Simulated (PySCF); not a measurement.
# C$_{7}$H$_{13}$FO$_{2}$: full NMR table

```
Formula                               : C7H13FO2
SMILES                                : COC(OC)/C(C)=C(\C)F
Point group of the computed structure : C1
Degrees of unsaturation               : 1
Carbon signals                        : 6
Proton signals                        : 4
```

Molfile (atoms numbered from 1):
```
C7H13FO2
     RDKit          3D

 23 22  0  0  0  0  0  0  0  0999 V2000
    0.4447    0.9701   -2.0473 C   0  0  0  0  0  0  0  0  0  0  0  0
    0.2960   -0.2401   -1.3704 O   0  0  0  0  0  0  0  0  0  0  0  0
   -0.5841   -0.1869   -0.2749 C   0  0  0  0  0  0  0  0  0  0  0  0
   -0.8085   -1.4805    0.1518 O   0  0  0  0  0  0  0  0  0  0  0  0
   -1.4760   -2.2881   -0.7824 C   0  0  0  0  0  0  0  0  0  0  0  0
   -0.0788    0.6480    0.8824 C   0  0  0  0  0  0  0  0  0  0  0  0
   -0.9957    1.7082    1.4051 C   0  0  0  0  0  0  0  0  0  0  0  0
    1.1205    0.4045    1.4262 C   0  0  0  0  0  0  0  0  0  0  0  0
    2.1278   -0.6198    1.0610 C   0  0  0  0  0  0  0  0  0  0  0  0
    1.5286    1.1588    2.4638 F   0  0  0  0  0  0  0  0  0  0  0  0
   -0.5280    1.3636   -2.4044 H   0  0  0  0  0  0  0  0  0  0  0  0
    1.0875    0.7882   -2.9195 H   0  0  0  0  0  0  0  0  0  0  0  0
    0.9167    1.7453   -1.4150 H   0  0  0  0  0  0  0  0  0  0  0  0
   -1.5413    0.2657   -0.6331 H   0  0  0  0  0  0  0  0  0  0  0  0
   -0.8912   -2.4103   -1.7083 H   0  0  0  0  0  0  0  0  0  0  0  0
   -2.4644   -1.8636   -1.0454 H   0  0  0  0  0  0  0  0  0  0  0  0
   -1.6280   -3.2703   -0.3156 H   0  0  0  0  0  0  0  0  0  0  0  0
   -0.5453    2.2502    2.2453 H   0  0  0  0  0  0  0  0  0  0  0  0
   -1.9458    1.2661    1.7507 H   0  0  0  0  0  0  0  0  0  0  0  0
   -1.2512    2.4389    0.6187 H   0  0  0  0  0  0  0  0  0  0  0  0
    3.0731   -0.1326    0.7719 H   0  0  0  0  0  0  0  0  0  0  0  0
    1.7736   -1.2431    0.2348 H   0  0  0  0  0  0  0  0  0  0  0  0
    2.3404   -1.2540    1.9363 H   0  0  0  0  0  0  0  0  0  0  0  0
  1  2  1  0
  2  3  1  0
  3  4  1  0
  4  5  1  0
  3  6  1  0
  6  7  1  0
  6  8  2  0
  8  9  1  0
  8 10  1  0
  1 11  1  0
  1 12  1  0
  1 13  1  0
  3 14  1  0
  5 15  1  0
  5 16  1  0
  5 17  1  0
  7 18  1  0
  7 19  1  0
  7 20  1  0
  9 21  1  0
  9 22  1  0
  9 23  1  0
M  END
```

- GIAO PBE0/pcSseg-1 shieldings
- geometry: PBE0-D3(BJ)/def2-SVP
- run in PySCF 2.14.0 with density-fitted response routines
- in vacuum, relativity neglected, averaged over atoms made equivalent by symmetry, fast rotation or ring inversion, one conformer

δ = σ(ref) − σ, references computed at the same level: TMS for $^{1}$H (31.27 ppm) and $^{13}$C (184.41 ppm); $^{19}$F (177.25 ppm) vs CFCl3; $^{17}$O (334.56 ppm) against H2O.

| carbon | δC, type | δH (multiplicity) | HMBC from (2–3 bonds) | span of the C tensor (ppm) |
| --- | --- | --- | --- | --- |
| C1/C5 | 54.6, CH3 | 3.25 (s) | H14 | 85 |
| C3 | 108.8, CH | 4.00 (s) | H11/H12/H13/H15/H16/H17, H18/H19/H20 | 28 |
| C6 | 114.5, C | – | H14, H21/H22/H23, H18/H19/H20 | 166 |
| C7 | 16.3, CH3 | 1.74 (s) | H14 | 29 |
| C8 | 168.8, C | – | H14, H21/H22/H23, H18/H19/H20 | 155 |
| C9 | 18.1, CH3 | 2.04 (m) | – | 26 |

Other nuclei:
```json
{"atoms": "F10", "nucleus": "$^{19}$F", "environment": "vinylic fluorine", "δ (ppm)": "-88.1", "σ (ppm)": "265.3"}
{"atoms": "O2/O4", "nucleus": "$^{17}$O", "environment": "ether oxygen", "δ (ppm)": "69.1", "σ (ppm)": "265.5"}
```

- Carbon types of the structure: 2 × C, 1 × CH, 4 × CH3, which accounts for all hydrogens.
- δC 168.8, 114.5: fully substituted alkene carbon.
- δC 108.8: sp3 carbon bearing two oxygens; 2 electronegative neighbours deshield it.
- δC 18.1, 16.3: allylic methyl carbon; saturated and bonded to C and H only.
- δH 4.00: hydrogen on an sp3 carbon bearing two oxygens; its carbon carries O, hence the downfield position.
- δH 3.25: hydrogen on a methyl carbon bonded to O; its carbon carries O, which withdraws density.

Splittings by $^{19}$F in the carbon and heteronuclear signals aren't shown, as no couplings were computed. Shifts are as computed. Against solution values, carbons near 30 ppm lie about +2 ppm off and those near 130 ppm about +5 ppm. Of 1309 compounds with measured shifts, 239 miss one by over three times the rms of a fit or turn the order of signals round; such compounds aren't used in these exercises. Unscaled 19F shifts against computed CFCl3 carry errors that often reach 10 to 50 ppm. Experimental scales use liquid or dissolved standards, which lie at an offset from isolated H2O (liquid H2O: subtract about 36 ppm). Multiplicities follow the n + 1 count of equivalent neighbours, as no J values were calculated; m marks all less simple cases, F and P coupling included.

Cost: the PBE0/pcSseg-1 NMR shielding run behind this (23 atoms in its input) took 59 s of wall time on one thread of Arm Neoverse V2, with a peak memory of 1.2 GiB. The host was shared with other jobs.
